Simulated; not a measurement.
Reaction (cleavage of the Si–Zn bond): `[ZnH][SiH]1N[SiH2]1` + HCl → `Cl[SiH]1N[SiH2]1` + `[ZnH2]`

Computed with an electronic-structure code on PBE0-D4/def2-TZVP structures; ΔE is electronic, products minus reactants. CCSD(T)/CBS is the MP2 limit (def2-TZVPP, def2-QZVPP) plus CCSD(T) − MP2 in def2-TZVPP, frozen cores. This one scheme is used for every species. Functionals use def2-TZVPP. B3LYP here is the variant with VWN-RPA as its local correlation; programs differ in this. Scalar relativity is left out up to krypton.

`[ZnH][SiH]1N[SiH2]1`:

Cartesian coordinates in Å:
```
Zn 1.710 0.408 -1.936
Si 0.774 0.353 0.243
N -0.247 -1.011 0.654
Si -1.436 0.230 0.650
H 2.257 0.439 -3.393
H 1.642 0.828 1.367
H -0.149 -1.990 0.857
H -2.492 0.157 -0.396
H -2.059 0.586 1.953
```

HCl:

Z-matrix (Å, degrees):
```
Cl
H 1 1.279
```

`Cl[SiH]1N[SiH2]1`:

Z-matrix (Å, degrees):
```
Si
N 1 1.710
Si 1 2.223 2 50.6
Cl 1 2.057 2 117.4 3 112.8
H 1 1.480 2 118.1 3 -119.3
H 2 1.006 1 140.8 3 -177.2
H 3 1.486 1 123.1 2 98.9
H 3 1.487 1 126.0 2 -96.4
```

`[ZnH2]`:

Cartesian coordinates in Å:
```
Zn 0.000 0.000 0.000
H -1.159 -1.016 -0.096
H 1.159 1.016 0.096
```

(1) Is it downhill or uphill in electronic energy at CCSD(T)/CBS, and by how much? (Best estimate.)

(2) What do these levels give: revPBE-D4, r2SCAN-D4, B97M-V, BHLYP-D4, CAM-B3LYP-D4, PBE-QIDH, revPBE, BLYP, B3LYP, CAM-B3LYP, CCSD(T)/def2-SVP, CCSD(T)/def2-TZVPP? (An estimate is asked.)

Largest T1 diagnostic among the species: 0.016.

## Answers

(1) Computed: Downhill: ΔE = -77.2 kJ/mol.

(2) The program gave: revPBE-D4 -71.8, r2SCAN-D4 -80.9, B97M-V -88.2, BHLYP-D4 -85.4, CAM-B3LYP-D4 -84.9, PBE-QIDH -80.0, revPBE -68.1, BLYP -74.8, B3LYP -78.6, CAM-B3LYP -84.6, CCSD(T)/def2-SVP -64.9, CCSD(T)/def2-TZVPP -77.9 kJ/mol.

In def2-TZVPP, CCSD(T) changes the Hartree–Fock value by +16.1 kJ/mol (the triples alone add +1.5 kJ/mol) and MP2 by +9.3 kJ/mol. At CCSD(T), def2-SVP lies +12.3 kJ/mol from the extrapolated value and def2-TZVPP −0.7 kJ/mol. From BLYP to BHLYP (50 % exact exchange), in def2-TZVPP and without D4, ΔE moves by −10.4 kJ/mol.

Wall times of runs on species here (2 to 9 atoms): CCSD(T)/def2-QZVPP single point, 0.95 s on 2 threads; PBE-D4/def2-TZVPP single point (4 runs), 0.25 to 3 s each on 2 to 4 threads; BHLYP-D4/def2-TZVPP single point (4 runs), 0.25 to 4.1 s each on 2 to 4 threads; B3LYP-D4/def2-TZVPP single point (4 runs), 0.25 to 6.5 s each on 2 to 4 threads; PBE0-D4/def2-TZVP relaxation (4 runs), 0.65 to 48 s each on 2 to 4 threads; PBE0-D4/def2-TZVP vibrational analysis (4 runs), 1.5 s to 2.2 min each on 2 to 4 threads. They ran on Arm Neoverse V1 or Arm Neoverse V2 (where recorded). Some hosts were shared with other jobs. The program was a development build.
